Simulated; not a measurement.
Input (CCSD(T)/def2-SVPD):

Input:
```yaml
crystal:
  periodic: [false, false, false]
  atoms:
    - {symbol: Pb, position_ang: [-0.00000000, -0.00000000, -0.75131942]}
    - {symbol: Br, position_ang: [0.00000000, 0.00000000, 1.76023406]}
basis:
  gaussian:
    orbitals: def2-SVPD
total_charge: 1
magnetization: {spin_polarized: false}
correlation: {method: ccsd_t, electrons: outside_noble_gas}
output: {forces: true}
```

Output:

```
Functional definition: HF
integrals: 0.06 GiB planned
814 factors; integrals over basis functions are off by at most 1.6e-4 eV
mean field: 0.28 GiB planned
mean field evaluation 1: about -75202.4400 eV, gradient 2.9e1 eV
mean field evaluation 2: about -75202.4964 eV, gradient 2.9e1 eV
mean field evaluation 4: about -75205.5864 eV, gradient 1.7e0 eV
mean field evaluation 8: about -75205.6141 eV, gradient 1.7e-1 eV
mean field evaluation 16: about -75205.5060 eV, gradient 1.7e0 eV
mean field -75205.61452229 eV, -2763.7553574979 hartree, gradient 8.3e-6 eV, S^2 0.000000; 0 other end points of the search recorded, 0 dependent functions left out
23 core orbitals not correlated
reference -75205.61452229 eV, -2763.7553574979 hartree; 5, 5 occupied and 45, 45 virtual orbitals, 814 factors
densities: 0.15 GiB planned
second order -4.48735196 eV of doubles, -0.00000000 eV of singles
coupled cluster: 0.12 GiB planned
cycle   1  -4.78130970 eV  change   -2.9e-1 eV  update   7.8e-2
cycle   2  -4.91207559 eV  change   -1.3e-1 eV  update   2.5e-2
cycle   3  -4.95789830 eV  change   -4.6e-2 eV  update   1.8e-2
cycle   4  -4.95416598 eV  change    3.7e-3 eV  update   5.8e-3
cycle   5  -4.95303798 eV  change    1.1e-3 eV  update   2.1e-3
cycle   6  -4.95324824 eV  change   -2.1e-4 eV  update   6.3e-4
cycle   7  -4.95326776 eV  change   -2.0e-5 eV  update   1.7e-4
cycle   8  -4.95327977 eV  change   -1.2e-5 eV  update   4.9e-5
cycle   9  -4.95327651 eV  change    3.3e-6 eV  update   1.4e-5
cycle  10  -4.95327386 eV  change    2.6e-6 eV  update   3.9e-6
perturbative correction -0.18569536 eV, -0.0068241787 hartree
the calculation of the forces begins
Total energy: -75210.75349152 eV, -2763.9442111337 hartree
Atom 0 at    -0.000000    -0.000000    -0.751319 Å, force     0.000000     0.000000    -0.623736 eV/Å
Atom 1 at     0.000000     0.000000     1.760234 Å, force     0.000000    -0.000000     0.623736 eV/Å
Dipole moment:    -0.000000    -0.000000    -0.785943 e Å
```
